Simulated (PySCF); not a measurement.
C3H5NSi2, SMILES C1(C#C)=N[SiH2][SiH2]1. Heavy atoms are numbered as in [CH:1]#[C:2][C:3]1=[N:4][SiH2:5][SiH2:6]1. Hydrogens are named by the atom that carries them.

Coordinates come from a ωB97X-D3(BJ)/def2-SVP optimisation. This is a generated structure with no PubChem entry under its InChIKey; it may be hypothetical.

These are PBE/def2-TZVP run with PySCF values and carry that method's errors.

ESP charges are fitted to the potential on shells at 1.4 to 2.0 van der Waals radii. Atomic charges (e), one atom of each kind:

| atom | IAO | meta-Löwdin | ESP fit | Löwdin |
|---|---|---|---|---|
| C1 (CH) | -0.20 | -0.17 | -0.29 | -0.05 |
| C2 | -0.02 | -0.03 | -0.17 | -0.08 |
| C3 | -0.07 | -0.04 | 0.52 | -0.35 |
| N4 | -0.49 | -0.42 | -0.49 | 0.05 |
| Si5 (SiH2) | 0.57 | 0.46 | 0.33 | 0.17 |
| Si6 (SiH2) | 0.36 | 0.27 | -0.11 | 0.23 |
| H on C1 | 0.21 | 0.18 | 0.28 | 0.13 |
| H on Si5 | -0.10 | -0.07 | -0.04 | -0.03 |
| H on Si6 | -0.08 | -0.05 | 0.01 | -0.02 |

Task: Give the Mayer and Wiberg (Löwdin basis) orders of the bonds. (Estimate from the structure and the level; the computed values follow.)

Result: 
```
bond     Mayer  Wiberg
-------  -----  ------
C1–C2     2.65    2.87
C2–C3     1.13    1.33
C3–N4     1.87    2.12
N4–Si5    1.03    1.20
C3–Si6    0.94    1.01
Si5–Si6   0.95    1.07
```
